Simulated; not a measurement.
Pa LI, 41 electrons, occupied as [Kr] 4d5.

Calculated with a radial shooting solver on a logarithmic mesh with Libxc functionals: scalar-relativistic Kohn-Sham, PBEsol, spin-polarised, spherical densities, finite nucleus; open shells are filled with parallel spins first (spin-orbit coupling, left out, can overturn this in heavy ions); Fermi nuclear charge, rms radius 5.6995 fm.

Energy parts (Ry):
| part | energy |
|---|---|
| total | -50803.6741 |
| kinetic | 59985.5494 |
| electron-nucleus | -120404.0966 |
| Hartree | 10320.6701 |
| exchange-correlation | -705.7970 |

Orbitals (lengths in bohr, moments of r in powers of bohr):
orbital,occ.,eigenvalue (Ry),<r^4>
1s up,1,-8480.391,2.079e-07
1s down,1,-8480.376,2.079e-07
2s up,1,-1730.578,0.00002856
2s down,1,-1730.039,0.00002855
2p up,3,-1475.093,0.00002566
2p down,3,-1474.627,0.00002565
3s up,1,-569.2411,0.0009655
3s down,1,-568.9345,0.0009629
3p up,3,-497.6384,0.001121
3p down,3,-497.3005,0.001116
3d up,5,-435.8602,0.0008423
3d down,5,-435.3857,0.0008399
4s up,1,-259.2030,0.01455
4s down,1,-257.9073,0.01458
4p up,3,-233.1526,0.01795
4p down,3,-231.8807,0.01803
4d up,5,-208.6846,0.01856
4d down,0,-207.4056,0.01867
5s up,0,-146.8022,0.1216
5s down,0,-146.1966,0.1228
5p up,0,-135.0846,0.1497
5p down,0,-134.5325,0.1512

The highest occupied level is 4d up at -2839.3 eV. The density falls to 0.001 e/bohr^3 at r = 0.87 bohr. The electron density at the nucleus is 6.289e+06 e/bohr^3 (large components only).

Cost: the run behind this took 0.17 s on one thread (processor not recorded).
